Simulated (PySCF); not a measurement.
Geometry (Å), atoms numbered from 1 in this order:
```xyz
17

Sn    0.0844    0.0145    0.0036
N     0.0790   -0.0099    2.3206
C     0.0222   -0.0146    3.4696
C    -0.0514   -0.0206    4.9129
H     0.4452    0.8751    5.3125
H     0.4455   -0.9190    5.3055
H    -1.1049   -0.0219    5.2273
N     0.0570    0.0269   -2.3134
C     0.0008    0.0162   -3.4624
C    -0.0695    0.0016   -4.9059
H    -0.7036   -0.8337   -5.2356
H     0.9395   -0.1207   -5.3245
H    -0.5000    0.9474   -5.2645
Cl    2.4697    0.0282   -0.0143
Cl   -2.3041    0.0016    0.0143
Cl    0.0682    2.4009    0.0329
Cl    0.0934   -2.3726   -0.0184
```

PySCF calculation with PBE0-D3(BJ)/def2-SVP structure and GIAO KT2/pcSseg-1 (def2-TZVP on Sn) shieldings; scalar relativity only through the core potential, fast rotation and ring inversion assumed for equivalent nuclei, no solvent, one computed conformer.

Chemical shifts δ = σref − σ; ¹³C, ¹H against TMS; NH3 for ¹⁵N; ³⁵Cl vs HCl, all at this level.

```tsv
atoms	nucleus	count	δ (ppm)
C3/C9	¹³C	2	103.6
H5/H6/H7/H11/H12/H13	¹H	6	?
Cl14/Cl15/Cl16/Cl17	³⁵Cl	4	433
N2/N8	¹⁵N	2	?
C4/C10	¹³C	2	1.3
```

Problem. Fill in the missing shifts.

Solution. 
- H5/H6/H7/H11/H12/H13: 2.20 ppm, hydrogen on a carbon bonded to C
- N2/N8: 240.1 ppm, nitrogen bonded to C, Sn

Sn is described by an effective core potential, so it has no shielding of its own here; spin–orbit effects on the atoms bonded to it, which can be large, are absent, and the values of these neighbours are rough. Shifts are as computed, not scaled to solution data. Of 1211 compounds with measured shifts, 218 miss one by over three times the rms of a fit or turn the order of signals round; such compounds aren't used in these exercises. Experimental scales use liquid or dissolved standards, which lie at an offset from isolated NH3 (liquid NH3: subtract about 20 ppm). Unscaled 15N shifts of sp2 nitrogen come out 20 to 40 ppm too high even then.

The KT2/pcSseg-1 Sn:def2-TZVP NMR shielding run behind this (17 atoms in its input) took 2.1 min on one thread of Intel Xeon at 2.7 GHz, with a peak memory of 1.4 GiB. The host was shared, so the time is rough.
